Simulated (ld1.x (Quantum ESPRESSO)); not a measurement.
## Building the TM potential for silver (LDA (PZ), fully relativistic).

The input file (ld1.x (Quantum ESPRESSO) 7.5):

```
&input
   title='Ag', zed=47., rel=2, dft='PZ', iswitch=3,
   config='[Kr] 4d10 5s0.5 5p0', rel_dist='average',
   nld=5, rlderiv=2.40, eminld=-7.0, emaxld=5.0, deld=0.02
 /
 &inputp
   pseudotype=2, tm=.true., lloc=0,
   nlcc=.true., rcore=0.55,
   file_pseudopw='Ag.UPF', file_wfcaegen='ae.wfc', file_wfcncgen='nc.wfc', file_beta='beta', file_chi='chi'
 /
3
4P  2  1   6.00   0.00  1.00  1.00  0.0
4D  3  2  10.00   0.00  1.65  1.65  0.0
5S  1  0   0.50   0.00  2.20  2.20  0.0
 &test
   configts(1)='4p6 4d10 5s0.5 5p0'
 /
```

Command:

```bash
ld1.x < Ag.in > Ag.out
```

Output (shortened: banner, matrices, multipoles, cross overlaps and the repeated all-electron block are left out):

```
Program LD1 v.7.5
     --------------------------- All-electron run ----------------------------

     Ag
     dirac relativistic calculation

     atomic number is 47.00
     dft =PZ   lsd =0 sic =0 latt =0  beta=0.20 tr2=1.0E-14
     Exchange-correlation= PZ
                           (   1   1   0   0   0   0   0)
     mesh =1237 r(mesh) =  99.46963 a.u. xmin = -7.00 dx = 0.01250
     1 Ry =  13.60569312 eV, c = 137.03599908

     n l j   nl                  e(Ry)          e(Ha)          e(eV)
     Spin orbit split results
     1 0 0.5 1S 1( 2.00)     -1858.6416      -929.3208    -25288.1068
     2 0 0.5 2S 1( 2.00)      -273.9021      -136.9510     -3726.6273
     2 1 0.5 2P 1( 2.00)      -254.7089      -127.3544     -3465.4907
     2 1 1.5 2P 1( 4.00)      -241.8420      -120.9210     -3290.4276
     3 0 0.5 3S 1( 2.00)       -50.4180       -25.2090      -685.9713
     3 1 0.5 3P 1( 2.00)       -42.7738       -21.3869      -581.9678
     3 1 1.5 3P 1( 4.00)       -40.5029       -20.2514      -551.0696
     4 0 0.5 4S 1( 2.00)        -7.2758        -3.6379       -98.9925
     4 1 0.5 4P 1( 2.00)        -4.8641        -2.4320       -66.1788
     4 1 1.5 4P 1( 4.00)        -4.4852        -2.2426       -61.0241
     3 2 1.5 3D 1( 4.00)       -26.9166       -13.4583      -366.2190
     3 2 2.5 3D 1( 6.00)       -26.4588       -13.2294      -359.9900
     4 2 1.5 4D 1( 4.00)        -0.8798        -0.4399       -11.9707
     4 2 2.5 4D 1( 6.00)        -0.8382        -0.4191       -11.4048
     5 0 0.5 5S 1( 0.50)        -0.5931        -0.2965        -8.0695
     5 1 0.5 5P 1( 0.00)        -0.2679        -0.1339        -3.6448
     5 1 1.5 5P 1( 0.00)        -0.2522        -0.1261        -3.4319
     Averaged results
     1 0     1S 1( 2.00)     -1858.6416      -929.3208    -25288.1068
     2 0     2S 1( 2.00)      -273.9021      -136.9510     -3726.6273
     2 1     2P 1( 6.00)      -246.1309      -123.0655     -3348.7819
     3 0     3S 1( 2.00)       -50.4180       -25.2090      -685.9713
     3 1     3P 1( 6.00)       -41.2599       -20.6299      -561.3690
     4 0     4S 1( 2.00)        -7.2758        -3.6379       -98.9925
     4 1     4P 1( 6.00)        -4.6115        -2.3057       -62.7423
     3 2     3D 1(10.00)       -26.6419       -13.3210      -362.4816
     4 2     4D 1(10.00)        -0.8549        -0.4274       -11.6311
     5 0     5S 1( 0.50)        -0.5931        -0.2965        -8.0695
     5 1     5P 1( 0.00)        -0.2575        -0.1287        -3.5029

     final scf error:  6.8E-15 reached in  30 iterations

     Etot =  -10624.438325 Ry,   -5312.219162 Ha, -144552.847454 eV

     Ekin =   11116.000487 Ry,    5558.000243 Ha,  151240.891377 eV
     Encl =  -25762.503578 Ry,  -12881.251789 Ha, -350516.717761 eV
     Eh   =    4310.810723 Ry,    2155.405361 Ha,   58651.567808 eV
     Exc  =    -288.745957 Ry,    -144.372978 Ha,   -3928.588879 eV

     normalization and overlap integrals

     s(1S/1S) =  1.000000  <r> =   0.0311  <r2> =    0.0013  r(max) =   0.0202
     s(2S/2S) =  1.000000  <r> =   0.1347  <r2> =    0.0214  r(max) =   0.1136
     s(2P/2P) =  1.000000  <r> =   0.1142  <r2> =    0.0160  r(max) =   0.0885
     s(2P/2P) =  1.000000  <r> =   0.1192  <r2> =    0.0173  r(max) =   0.0930
     s(3S/3S) =  1.000000  <r> =   0.3690  <r2> =    0.1559  r(max) =   0.3328
     s(3P/3P) =  1.000000  <r> =   0.3605  <r2> =    0.1512  r(max) =   0.3206
     s(3P/3P) =  1.000000  <r> =   0.3714  <r2> =    0.1603  r(max) =   0.3287
     s(4S/4S) =  1.000000  <r> =   0.9115  <r2> =    0.9430  r(max) =   0.8186
     s(4P/4P) =  1.000000  <r> =   0.9788  <r2> =    1.1004  r(max) =   0.8606
     s(4P/4P) =  1.000000  <r> =   1.0112  <r2> =    1.1751  r(max) =   0.8824
     s(3D/3D) =  1.000000  <r> =   0.3440  <r2> =    0.1411  r(max) =   0.2725
     s(3D/3D) =  1.000000  <r> =   0.3475  <r2> =    0.1439  r(max) =   0.2759
     s(4D/4D) =  1.000000  <r> =   1.3917  <r2> =    2.3916  r(max) =   1.0252
     s(4D/4D) =  1.000000  <r> =   1.4163  <r2> =    2.4822  r(max) =   1.0381
     s(5S/5S) =  1.000000  <r> =   2.9252  <r2> =    9.8221  r(max) =   2.4287
     s(5P/5P) =  1.000000  <r> =   3.9598  <r2> =   18.3206  r(max) =   3.1577
     s(5P/5P) =  1.000000  <r> =   4.1087  <r2> =   19.7087  r(max) =   3.2784

     ------------------------ End of All-electron run ------------------------

     --------------------- Generating NC pseudopotential ---------------------

      Generating local pot.: lloc=0, matching radius rcloc =   2.2000

      Computing core charge for nlcc:

       r > 0.56 : true rho core
       r < 0.56 : rho core = a sin(br)/r    a=  59.06  b=   4.73

      Integrated core pseudo-charge :  10.86

     Fully relativistic calculation: |psi|^2

     Wfc 4P LC norm =  0.99961295 SC norm =  0.00038702 missing  0.00000003

     Wfc 4P LC norm =  0.99963392 SC norm =  0.00036595 missing  0.00000012

     Wfc 4D LC norm =  0.99978997 SC norm =  0.00020998 missing  0.00000004

     Wfc 4D LC norm =  0.99979600 SC norm =  0.00020160 missing  0.00000240

      Wfc   4P  rcut= 1.000  Using Troullier-Martins method

      Wfc   4P  rcut= 1.000  Using Troullier-Martins method

      Wfc   4D  rcut= 1.648  Using Troullier-Martins method

      Wfc   4D  rcut= 1.648  Using Troullier-Martins method

     ------------------- End of pseudopotential generation -------------------

     Computing logarithmic derivative in   2.41361
     Computing logarithmic derivative in   2.41361
     Computing the partial wave expansion
       no projector for channel:   0
     R is outside the sphere for l=    1 j= 0.50
     R is outside the sphere for l=    1 j= 1.50
     R is outside the sphere for l=    2 j= 1.50
     R is outside the sphere for l=    2 j= 2.50

     ---------------------- Testing the pseudopotential ----------------------

     Ag
     dirac relativistic calculation

     atomic number is 47.00   valence charge is 17.00
     dft =PZ   lsd =0 sic =0 latt =0  beta=0.20 tr2=1.0E-14
     mesh =1237 r(mesh) =  99.46963 xmin = -7.00 dx = 0.01250

     n l  j  nl             e AE (Ry)       e PS (Ry)    De AE-PS (Ry)
     2 1 0.5 4P   1( 2.00)       -4.86405       -4.86404       -0.00002
     2 1 1.5 4P   1( 4.00)       -4.48519       -4.48536        0.00017
     3 2 1.5 4D   1( 4.00)       -0.87983       -0.87982       -0.00001
     3 2 2.5 4D   1( 6.00)       -0.83823       -0.83825        0.00001
     1 0 0.5 5S   1( 0.50)       -0.59309       -0.59310        0.00000
     3 1 0.5 5P   1( 0.00)       -0.26789       -0.21453       -0.05336  !
     3 1 1.5 5P   1( 0.00)       -0.25224       -0.20821       -0.04403  !

     eps = 6.3E-15  iter = 10

     Etot =  -10624.438325 Ry,   -5312.219162 Ha, -144552.847454 eV
     Etotps =  -254.502162 Ry,    -127.251081 Ha,   -3462.678311 eV

     Ekin =     100.292302 Ry,      50.146151 Ha,    1364.546279 eV
     Encl =    -333.713447 Ry,    -166.856723 Ha,   -4540.402748 eV
     Ehrt =     191.992852 Ry,      95.996426 Ha,    2612.195830 eV
     Ecxc =     -59.229917 Ry,     -29.614959 Ha,    -805.864081 eV
     (Ecc =     -31.306793 Ry,     -15.653397 Ha,    -425.950620 eV)
     Epseu=    -153.843951 Ry,     -76.921976 Ha,   -2093.153592 eV

     ---------------------- End of pseudopotential test ----------------------
```

Generation and configuration tests took about 1.9 s on one core of a shared server CPU.

Transferability test of the new file with ld1.x, input:

```
&input
   title='Ag', zed=47., rel=2, dft='PZ', iswitch=2,
   config='[Kr] 4d10 5s0.5 5p0', rel_dist='average'
 /
 &test
   file_pseudo='Ag.UPF', nconf=8,
   configts(1)='4p6 4d10 5s0.5 5p0',
   configts(2)='4p6 4d10 5s1 5p0',
   configts(3)='4p6 4d10 5s0 5p0',
   configts(4)='4p6 4d9 5s0 5p0',
   configts(5)='4p6 4d8 5s0 5p0',
   configts(6)='4p6 4d9 5s1 5p0',
   configts(7)='4p6 4d9 5s1 5p1',
   configts(8)='4p6 4d7 5s0 5p0'
 /
```

```bash
ld1.x < Ag.test.in > Ag.test.out
```

Pseudopotential blocks of its output, shortened (energy terms left out; the distinct warnings before each block abridged to one line each):

```
     ---------------------- Testing the pseudopotential ----------------------

     n l  j  nl             e AE (Ry)       e PS (Ry)    De AE-PS (Ry)
     2 1 0.5 4P   1( 2.00)       -4.86405       -4.86404       -0.00002
     2 1 1.5 4P   1( 4.00)       -4.48519       -4.48536        0.00017
     3 2 1.5 4D   1( 4.00)       -0.87983       -0.87982       -0.00001
     3 2 2.5 4D   1( 6.00)       -0.83823       -0.83825        0.00001
     1 0 0.5 5S   1( 0.50)       -0.59309       -0.59310        0.00000
     3 1 0.5 5P   1( 0.00)       -0.26789       -0.21453       -0.05336  !
     3 1 1.5 5P   1( 0.00)       -0.25224       -0.20821       -0.04403  !

     eps = 8.3E-15  iter = 10

     Etot =  -10624.438325 Ry,   -5312.219162 Ha, -144552.847454 eV
     Etotps =  -254.502163 Ry,    -127.251081 Ha,   -3462.678326 eV

     ---------------------- End of pseudopotential test ----------------------

          ---------------------- Testing the pseudopotential ----------------------

     n l  j  nl             e AE (Ry)       e PS (Ry)    De AE-PS (Ry)
     2 1 0.5 4P   1( 2.00)       -4.57139       -4.57403        0.00265
     2 1 1.5 4P   1( 4.00)       -4.19215       -4.19474        0.00259
     3 2 1.5 4D   1( 4.00)       -0.58825       -0.58921        0.00096
     3 2 2.5 4D   1( 6.00)       -0.54698       -0.54790        0.00093
     1 0 0.5 5S   1( 1.00)       -0.34697       -0.34651       -0.00046
     3 1 0.5 5P   1( 0.00)       -0.06906       -0.03828       -0.03078  !
     3 1 1.5 5P   1( 0.00)       -0.05931       -0.03485       -0.02445  !

     eps = 1.2E-15  iter = 15

     Etot =  -10624.672538 Ry,   -5312.336269 Ha, -144556.034079 eV
     Etotps =  -254.736242 Ry,    -127.368121 Ha,   -3465.863131 eV
     dEtot_ae =      -0.234213 Ry
     dEtot_ps =      -0.234079 Ry,   Delta E=      -0.000134 Ry

     ---------------------- End of pseudopotential test ----------------------

          ---------------------- Testing the pseudopotential ----------------------

     n l  j  nl             e AE (Ry)       e PS (Ry)    De AE-PS (Ry)
     2 1 0.5 4P   1( 2.00)       -5.18205       -5.17918       -0.00287
     2 1 1.5 4P   1( 4.00)       -4.80357       -4.80119       -0.00238
     3 2 1.5 4D   1( 4.00)       -1.19541       -1.19458       -0.00083
     3 2 2.5 4D   1( 6.00)       -1.15341       -1.15267       -0.00074
     1 0 0.5 5S   1( 0.00)       -0.85450       -0.85549        0.00100
     3 1 0.5 5P   1( 0.00)       -0.48671       -0.41010       -0.07661  !
     3 1 1.5 5P   1( 0.00)       -0.46527       -0.40091       -0.06436  !

     eps = 3.0E-17  iter =  9

     Etot =  -10624.076885 Ry,   -5312.038443 Ha, -144547.929814 eV
     Etotps =  -254.140497 Ry,    -127.070248 Ha,   -3457.757609 eV
     dEtot_ae =       0.361440 Ry
     dEtot_ps =       0.361666 Ry,   Delta E=      -0.000226 Ry

     ---------------------- End of pseudopotential test ----------------------

          ---------------------- Testing the pseudopotential ----------------------

     n l  j  nl             e AE (Ry)       e PS (Ry)    De AE-PS (Ry)
     2 1 0.5 4P   1( 2.00)       -6.22213       -6.24526        0.02313  !
     2 1 1.5 4P   1( 4.00)       -5.83937       -5.86173        0.02236  !
     3 2 1.5 4D   1( 3.60)       -2.16950       -2.18430        0.01480  !
     3 2 2.5 4D   1( 5.40)       -2.12374       -2.13822        0.01448  !
     1 0 0.5 5S   1( 0.00)       -1.55305       -1.55420        0.00116
     3 1 0.5 5P   1( 0.00)       -1.08916       -0.94279       -0.14637  !
     3 1 1.5 5P   1( 0.00)       -1.05342       -0.92702       -0.12640  !

     eps = 2.9E-16  iter =  9

     Etot =  -10622.431668 Ry,   -5311.215834 Ha, -144525.545495 eV
     Etotps =  -252.489085 Ry,    -126.244543 Ha,   -3435.289011 eV
     dEtot_ae =       2.006657 Ry
     dEtot_ps =       2.013077 Ry,   Delta E=      -0.006421 Ry

     ---------------------- End of pseudopotential test ----------------------

          Warning: n=2, l=1 expected 0 nodes, found 1
     ---------------------- Testing the pseudopotential ----------------------

     n l  j  nl             e AE (Ry)       e PS (Ry)    De AE-PS (Ry)
     2 1 0.5 4P   1( 2.00)       -7.38860       -7.44675        0.05815  !
     2 1 1.5 4P   1( 4.00)       -6.99964       -7.05545        0.05581  !
     3 2 1.5 4D   1( 3.20)       -3.26064       -3.29740        0.03676  !
     3 2 2.5 4D   1( 4.80)       -3.21098       -3.24692        0.03594  !
     1 0 0.5 5S   1( 0.00)       -2.33343       -2.33884        0.00541  !
     3 1 0.5 5P   1( 0.00)       -1.78598       -1.55656       -0.22942  !
     3 1 1.5 5P   1( 0.00)       -1.73596       -1.53443       -0.20154  !

     eps = 3.0E-17  iter =  9

     Etot =  -10619.753996 Ry,   -5309.876998 Ha, -144489.113915 eV
     Etotps =  -249.786291 Ry,    -124.893145 Ha,   -3398.515616 eV
     dEtot_ae =       4.684329 Ry
     dEtot_ps =       4.715872 Ry,   Delta E=      -0.031543 Ry

     ---------------------- End of pseudopotential test ----------------------

          ---------------------- Testing the pseudopotential ----------------------

     n l  j  nl             e AE (Ry)       e PS (Ry)    De AE-PS (Ry)
     2 1 0.5 4P   1( 2.00)       -5.49958       -5.52589        0.02631  !
     2 1 1.5 4P   1( 4.00)       -5.11669       -5.14165        0.02497  !
     3 2 1.5 4D   1( 3.60)       -1.45797       -1.47246        0.01448  !
     3 2 2.5 4D   1( 5.40)       -1.41313       -1.42718        0.01405  !
     1 0 0.5 5S   1( 1.00)       -0.96649       -0.96457       -0.00192
     3 1 0.5 5P   1( 0.00)       -0.57125       -0.47683       -0.09443  !
     3 1 1.5 5P   1( 0.00)       -0.54650       -0.46656       -0.07994  !

     eps = 2.9E-15  iter = 11

     Etot =  -10623.689033 Ry,   -5311.844517 Ha, -144542.652823 eV
     Etotps =  -253.745768 Ry,    -126.872884 Ha,   -3452.387050 eV
     dEtot_ae =       0.749292 Ry
     dEtot_ps =       0.756395 Ry,   Delta E=      -0.007103 Ry

     ---------------------- End of pseudopotential test ----------------------

          ---------------------- Testing the pseudopotential ----------------------

     n l  j  nl             e AE (Ry)       e PS (Ry)    De AE-PS (Ry)
     2 1 0.5 4P   1( 2.00)       -4.99612       -5.08189        0.08577  !
     2 1 1.5 4P   1( 4.00)       -4.61303       -4.69744        0.08441  !
     3 2 1.5 4D   1( 3.60)       -0.95612       -1.02814        0.07203  !
     3 2 2.5 4D   1( 5.40)       -0.91153       -0.98298        0.07144  !
     1 0 0.5 5S   1( 1.00)       -0.51673       -0.55510        0.03838  !
     3 1 0.5 5P   1( 0.33)       -0.17750       -0.14727       -0.03023  !
     3 1 1.5 5P   1( 0.67)       -0.16138       -0.14109       -0.02029  !

     eps = 5.0E-15  iter = 18

     Etot =  -10624.042887 Ry,   -5312.021443 Ha, -144547.467242 eV
     Etotps =  -254.048258 Ry,    -127.024129 Ha,   -3456.502634 eV
     dEtot_ae =       0.395438 Ry
     dEtot_ps =       0.453905 Ry,   Delta E=      -0.058467 Ry

     ---------------------- End of pseudopotential test ----------------------

          ---------------------- Testing the pseudopotential ----------------------

     n l  j  nl             e AE (Ry)       e PS (Ry)    De AE-PS (Ry)
     2 1 0.5 4P   1( 2.00)       -8.65733       -8.75346        0.09613  !
     2 1 1.5 4P   1( 4.00)       -8.26044       -8.35253        0.09208  !
     3 2 1.5 4D   1( 2.80)       -4.44870       -4.50852        0.05982  !
     3 2 2.5 4D   1( 4.20)       -4.39502       -4.45349        0.05847  !
     1 0 0.5 5S   1( 0.00)       -3.18247       -3.19828        0.01581  !
     3 1 0.5 5P   1( 0.00)       -2.55970       -2.23305       -0.32664  !
     3 1 1.5 5P   1( 0.00)       -2.49542       -2.20477       -0.29065  !

     eps = 2.6E-16  iter =  9

     Etot =  -10615.937801 Ry,   -5307.968901 Ha, -144437.191935 eV
     Etotps =  -245.922320 Ry,    -122.961160 Ha,   -3345.943624 eV
     dEtot_ae =       8.500524 Ry
     dEtot_ps =       8.579842 Ry,   Delta E=      -0.079319 Ry

     ---------------------- End of pseudopotential test ----------------------
```
